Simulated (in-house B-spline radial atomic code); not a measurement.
Configurations of At IV (At3+), with energies counted from [Xe] 4f14 5d10 6s2 6p2. Level of theory: Dirac-Hartree-Fock, average of configuration, Fermi nucleus of rms radius 5.53912 fm; calculated with a radial B-spline atomic code at the basis-set limit. Energies include first-order Breit, QED and recoil terms.

Occupations are held fixed; configurations that lie above the ionisation limit could autoionise.

```json
{"configuration": "[Xe] 4f14 5d10 6s2 6p1 10g1", "E - E(ref) (eV)": "34.482", "highest orbital": "10g7/2", "its <r> (bohr)": "34.77"}
{"configuration": "[Xe] 4f14 5d10 6s1 6p2 8d1", "E - E(ref) (eV)": "43.557", "highest orbital": "8d5/2", "its <r> (bohr)": "9.962"}
{"configuration": "[Xe] 4f14 5d10 6s1 6p2 8f1", "E - E(ref) (eV)": "46.206", "highest orbital": "8f7/2", "its <r> (bohr)": "14.43"}
{"configuration": "[Xe] 4f14 5d10 6s1 6p2 8g1", "E - E(ref) (eV)": "47.887", "highest orbital": "8g7/2", "its <r> (bohr)": "21.28"}
{"configuration": "[Xe] 4f14 5d9 5f1 6s2 6p2", "E - E(ref) (eV)": "59.797", "highest orbital": "5f7/2", "its <r> (bohr)": "2.636"}
{"configuration": "[Xe] 4f14 5d9 6s2 6p2 6g1", "E - E(ref) (eV)": "71.312", "highest orbital": "6g7/2", "its <r> (bohr)": "10.85"}
{"configuration": "[Xe] 4f14 5d9 6s2 6p2 7g1", "E - E(ref) (eV)": "72.926", "highest orbital": "7g7/2", "its <r> (bohr)": "15.68"}
{"configuration": "[Xe] 4f13 5d10 6s2 6p2 7s1", "E - E(ref) (eV)": "220.24", "highest orbital": "7s1/2", "its <r> (bohr)": "3.894"}
{"configuration": "[Xe] 4f13 5d10 6s2 6p2 6g1", "E - E(ref) (eV)": "235.9", "highest orbital": "6g7/2", "its <r> (bohr)": "10.86"}
```

(1) Order these further configurations by energy, lowest first.
A. [Xe] 4f13 5d10 6s2 6p3
B. [Xe] 4f14 5d10 6s1 6p2 6d1
C. [Xe] 4f14 5d9 6s2 6p2 10g1
D. [Xe] 4f13 5d10 6s2 6p2 7g1
E. [Xe] 4f13 5d10 6s2 6p2 10g1

(2) How far above the reference does [Xe] 4f14 5d10 6s2 6p1 8s1 lie?

(3) How far above the reference does [Xe] 4f14 5d10 6s1 6p2 7d1 lie?

(4) How far above the reference does [Kr] 4d9 4f14 5s2 5p6 5d10 5g1 6s2 6p2 lie?

Answers

(1) B (29.915 eV), C (75.21 eV), A (203.19 eV), D (237.51 eV), E (239.8 eV).

(2) 24.594 eV; its least bound orbital is 8s1/2 with <r> = 6.866 bohr.

(3) 39.381 eV; its least bound orbital is 7d5/2 with <r> = 6.304 bohr.

(4) 545.93 eV; its least bound orbital is 5g7/2 with <r> = 6.788 bohr.

Cost: 20 timed runs behind this took 1.9 to 8.3 s of wall time each (median 2.5 s), on one thread (processor not recorded).
